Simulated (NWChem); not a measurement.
System: GaH$_{3}$OF$_{2}$; SMILES of its parts O.[F][GaH][F]

Excerpt of the output:

```
             Northwest Computational Chemistry Package (NWChem) 7.3.0
             --------------------------------------------------------

 CS  symmetry detected

                             Geometry "geometry" -> ""
                             -------------------------

 Output coordinates in angstroms (scale by  1.889725989 to convert to a.u.)

  No.       Tag          Charge          X              Y              Z
 ---- ---------------- ---------- -------------- -------------- --------------
    1 Ga                  31.0000    -0.33389373    -0.34594140     0.00000000
    2 H                    1.0000    -0.79355940    -1.82841732     0.00000000
    3 F                    9.0000    -0.36923403     0.66934379    -1.46112997
    4 F                    9.0000    -0.36923403     0.66934379     1.46112997
    5 O                    8.0000     1.77302924    -0.06775916     0.00000000
    6 H                    1.0000     1.80312180     0.52324293    -0.77923259
    7 H                    1.0000     1.80312180     0.52324293     0.77923259

 Effective nuclear repulsion energy (a.u.)     315.7836359821

      Symmetry information
      --------------------

 Group name             Cs
 Group number              2
 Group order               2
 No. of unique centers     5

                                 NWChem DFT Module
                                 -----------------

 Summary of "ao basis" -> "ao basis" (spherical)
 ------------------------------------------------------------------------------
       Tag                 Description            Shells   Functions and Types
 ---------------- ------------------------------  ------  ---------------------
 Ga                         pcseg-1                 11       27   5s4p2d
 H                          pcseg-1                  3        5   2s1p
 F                          pcseg-1                  6       14   3s2p1d
 O                          pcseg-1                  6       14   3s2p1d

      Symmetry analysis of basis
      --------------------------

        a'         52
        a"         32

            General Information
            -------------------
          SCF calculation type: DFT
          Wavefunction type:  closed shell.
          No. of atoms     :     7
          No. of electrons :    60
           Alpha electrons :    30
            Beta electrons :    30
          Charge           :     0
          Spin multiplicity:     1
          Use of symmetry is: on ; symmetry adaption is: on
          Maximum number of iterations: 150
          AO basis - number of functions:    84
                     number of shells:    38
          Convergence on energy requested:  1.00D-06
          Convergence on density requested:  1.00D-05
          Convergence on gradient requested:  5.00D-04

              XC Information
              --------------
                         PBE0 Method XC Functional
                     Hartree-Fock (Exact) Exchange  0.250
          PerdewBurkeErnzerhof Exchange Functional  0.750
            Perdew 1991 LDA Correlation Functional  1.000 local
           PerdewBurkeErnz. Correlation Functional  1.000 non-local

             Grid Information
             ----------------
          Grid used for XC integration:  medium
          Radial quadrature: Mura-Knowles
          Angular quadrature: Lebedev.
          Tag              B.-S. Rad. Rad. Pts. Rad. Cut. Ang. Pts.
          ---              ---------- --------- --------- ---------
          Ga                  1.30      112           9.0       590
          H                   0.35       45          10.0       434
          F                   0.50       49           9.0       434
          O                   0.60       49           9.0       434
          Grid pruning is: on
          Number of quadrature shells:   300
          Spatial weights used:  Erf1

      Superposition of Atomic Density Guess
      -------------------------------------

 Sum of atomic energies:       -2197.89549560

      Non-variational initial energy
      ------------------------------

 Total energy =   -2198.302179
 1-e energy   =   -3696.336113
 2-e energy   =    1182.250299
 HOMO         =      -0.452479
 LUMO         =      -0.000950

      Symmetry analysis of molecular orbitals - initial
      -------------------------------------------------

  Numbering of irreducible representations:

     1 a'          2 a"

  Orbital symmetries:

     1 a'          2 a'          3 a'          4 a"          5 a'
     6 a'          7 a"          8 a'          9 a'         10 a'
    11 a"         12 a'         13 a'         14 a"         15 a'
    16 a'         17 a"         18 a'         19 a"         20 a'
    21 a'         22 a"         23 a"         24 a'         25 a'
    26 a"         27 a"         28 a'         29 a'         30 a'
    31 a'         32 a'         33 a"         34 a'         35 a"
    36 a'         37 a'         38 a'         39 a"         40 a'

     ---------------------------------------------
      Total Density - Mulliken Population Analysis
     ---------------------------------------------

    Atom       Charge   Shell Charges
 -----------   ------   -------------------------------------------------------
    1 Ga  31    29.57   2.00  2.00  2.00  0.64  0.29  6.00  5.98  0.41  0.17 10.03  0.05
    2 H    1     1.02   0.65  0.37  0.00
    3 F    9     9.78   2.00  0.97  0.99  3.65  2.16  0.00
    4 F    9     9.78   2.00  0.97  0.99  3.65  2.16  0.00
    5 O    8     8.63   2.00  0.92  0.80  3.06  1.85  0.00
    6 H    1     0.61   0.52  0.04  0.05
    7 H    1     0.61   0.52  0.04  0.05

   convergence    iter        energy       DeltaE   RMS-Dens  Diis-err
 ---------------- ----- ----------------- --------- --------- ---------
 d= 0,ls=0.0,diis     1  -2200.7474309112 -2.52D+03  1.81D-02  1.17D+00
 d= 0,ls=0.0,diis     2  -2200.6123070019  1.35D-01  1.01D-02  3.07D+00
 d= 0,ls=0.0,diis     3  -2200.8715287717 -2.59D-01  1.11D-03  1.96D-02
 d= 0,ls=0.0,diis     4  -2200.8724016935 -8.73D-04  5.34D-04  8.66D-03
 d= 0,ls=0.0,diis     5  -2200.8731566571 -7.55D-04  8.95D-05  2.69D-04
  Resetting Diis
 d= 0,ls=0.0,diis     6  -2200.8731811989 -2.45D-05  1.13D-05  4.21D-07
 d= 0,ls=0.0,diis     7  -2200.8731812573 -5.85D-08  4.85D-06  5.20D-08

         Total DFT energy =    -2200.873181257342
      One electron energy =    -3698.787248133322
           Coulomb energy =     1287.376818573686
    Exchange-Corr. energy =     -105.246387679788
 Nuclear repulsion energy =      315.783635982082

 Numeric. integr. density =       59.999980113468

                  Occupations of the irreducible representations
                  ----------------------------------------------

                     irrep           alpha         beta
                     --------     --------     --------
                     a'               20.0         20.0
                     a"               10.0         10.0

                       DFT Final Molecular Orbital Analysis
                       ------------------------------------

 Vector   28  Occ=2.000000D+00  E=-3.873656D-01  Symmetry=a'
              MO Center=  2.1D-01,  4.6D-01, -4.2D-14, r^2= 3.2D+00
   Bfn.  Coefficient  Atom+Function         Bfn.  Coefficient  Atom+Function
  ----- ------------  ---------------      ----- ------------  ---------------
    36      0.374699  3 F  px                50      0.374699  4 F  px
    64      0.349051  5 O  px                39      0.261926  3 F  px
    53      0.261926  4 F  px                67      0.260617  5 O  px
    37     -0.140677  3 F  py                51     -0.140677  4 F  py
    40     -0.097502  3 F  py                54     -0.097502  4 F  py

 Vector   29  Occ=2.000000D+00  E=-3.839293D-01  Symmetry=a"
              MO Center= -3.7D-01,  6.4D-01, -9.5D-15, r^2= 2.7D+00
   Bfn.  Coefficient  Atom+Function         Bfn.  Coefficient  Atom+Function
  ----- ------------  ---------------      ----- ------------  ---------------
    38      0.388883  3 F  pz                52      0.388883  4 F  pz
    37      0.279841  3 F  py                51     -0.279841  4 F  py
    41      0.276158  3 F  pz                55      0.276158  4 F  pz
    40      0.195806  3 F  py                54     -0.195806  4 F  py
    19      0.093829  1 Ga d -1              17      0.051614  1 Ga pz

 Vector   30  Occ=2.000000D+00  E=-3.583785D-01  Symmetry=a'
              MO Center= -5.0D-01, -6.1D-01, -4.2D-14, r^2= 3.1D+00
   Bfn.  Coefficient  Atom+Function         Bfn.  Coefficient  Atom+Function
  ----- ------------  ---------------      ----- ------------  ---------------
    28      0.347435  2 H  s                 37      0.301316  3 F  py
    51      0.301316  4 F  py                29      0.220082  2 H  s
    40      0.205796  3 F  py                54      0.205796  4 F  py
    13     -0.194102  1 Ga py                 4      0.183666  1 Ga s
     3     -0.149013  1 Ga s                 10      0.119865  1 Ga py

 Vector   31  Occ=0.000000D+00  E=-7.073577D-03  Symmetry=a'
              MO Center=  9.2D-01,  1.1D-01, -2.7D-14, r^2= 4.6D+00
   Bfn.  Coefficient  Atom+Function         Bfn.  Coefficient  Atom+Function
  ----- ------------  ---------------      ----- ------------  ---------------
    63     -0.639473  5 O  s                  5      0.614730  1 Ga s
    29     -0.498856  2 H  s                 76      0.489455  6 H  s
    81      0.489455  7 H  s                  4      0.296318  1 Ga s
     3     -0.253912  1 Ga s                 35     -0.202471  3 F  s
    49     -0.202471  4 F  s                 28     -0.191784  2 H  s

 Vector   32  Occ=0.000000D+00  E= 5.335375D-03  Symmetry=a'
              MO Center= -9.1D-01, -3.7D-01, -1.1D-13, r^2= 3.9D+00
   Bfn.  Coefficient  Atom+Function         Bfn.  Coefficient  Atom+Function
  ----- ------------  ---------------      ----- ------------  ---------------
    15      0.707784  1 Ga px                 5     -0.443610  1 Ga s
    29      0.348777  2 H  s                 12      0.307678  1 Ga px
    63     -0.212485  5 O  s                  4     -0.200045  1 Ga s
    16     -0.165990  1 Ga py                 9     -0.163301  1 Ga px
     3      0.151451  1 Ga s                 36     -0.132388  3 F  px

 Vector   33  Occ=0.000000D+00  E= 4.846501D-02  Symmetry=a"
              MO Center= -2.8D-01, -7.2D-01, -1.8D-14, r^2= 4.8D+00
   Bfn.  Coefficient  Atom+Function         Bfn.  Coefficient  Atom+Function
  ----- ------------  ---------------      ----- ------------  ---------------
    17      0.905894  1 Ga pz                24     -0.261087  1 Ga d -1
    14      0.219771  1 Ga pz                35      0.208648  3 F  s
    49     -0.208648  4 F  s                 11     -0.137622  1 Ga pz
    37     -0.134126  3 F  py                51      0.134126  4 F  py
    40     -0.124842  3 F  py                54      0.124842  4 F  py

     ---------------------------------------------
      Total Density - Mulliken Population Analysis
     ---------------------------------------------

    Atom       Charge   Shell Charges
 -----------   ------   -------------------------------------------------------
    1 Ga  31    30.04   2.00  2.00  2.00  0.75  0.12  6.00  5.98  0.73  0.25 10.00  0.22
    2 H    1     1.07   0.72  0.35  0.01
    3 F    9     9.53   2.00  0.94  1.02  3.40  2.17  0.00
    4 F    9     9.53   2.00  0.94  1.02  3.40  2.17  0.00
    5 O    8     8.41   2.00  0.90  0.83  2.96  1.72  0.01
    6 H    1     0.71   0.64  0.01  0.06
    7 H    1     0.71   0.64  0.01  0.06

     -------------------------------------------
      Total Density - Lowdin Population Analysis
     -------------------------------------------

    Atom       Charge   Shell Charges
 -----------   ------   -------------------------------------------------------
    1 Ga  31    30.71   2.00  1.99  1.90  0.60  0.32  5.99  5.82  0.96  0.48  9.89  0.77
    2 H    1     1.06   0.61  0.43  0.02
    3 F    9     9.27   1.99  0.92  0.84  3.30  2.21  0.01
    4 F    9     9.27   1.99  0.92  0.84  3.30  2.21  0.01
    5 O    8     8.08   1.99  0.79  0.64  2.78  1.85  0.02
    6 H    1     0.80   0.54  0.13  0.13
    7 H    1     0.80   0.54  0.13  0.13

     Multipole analysis of the density
     ---------------------------------

     L   x y z        total         alpha         beta         nuclear
     -   - - -        -----         -----         ----         -------
     0   0 0 0     -0.000000    -30.000000    -30.000000     60.000000

     1   1 0 0      0.981637      0.490819      0.490819      0.000000
     1   0 1 0     -0.272152     -0.136076     -0.136076      0.000000
     1   0 0 1     -0.000000     -0.000000     -0.000000      0.000000

     2   2 0 0    -20.854512    -78.619118    -78.619118    136.383724
     2   1 1 0      3.338684     -1.024890     -1.024890      5.388465
     2   1 0 1      0.000000      0.000000      0.000000      0.000000
     2   0 2 0    -25.331951    -40.701911    -40.701911     56.071872
     2   0 1 1     -0.000000     -0.000000     -0.000000      0.000000
     2   0 0 2    -28.286857    -84.926604    -84.926604    141.566350
```

Level: PBE0/pcseg-1. Geometry: optimised at B3LYP/6-31G* (spherical d).

Which NWChem input produces such a log?

One answer among several that fit: the input that was run:
```
start job
memory heap 200 mb stack 900 mb global 1100 mb
geometry units angstroms noautoz
  Ga    -0.290103     0.000404    -0.336989
  H     -0.776962     0.001204    -1.810758
  F     -0.309166    -1.460693     0.678779
  F     -0.304354     1.461563     0.678770
  O      1.821578    -0.003104    -0.097613
  H      1.861230    -0.782432     0.492736
  H      1.863845     0.776031     0.492735
end
basis spherical
  * library pcseg-1
end
dft
  xc pbe0
  iterations 150
  mulliken
end
task dft energy
```
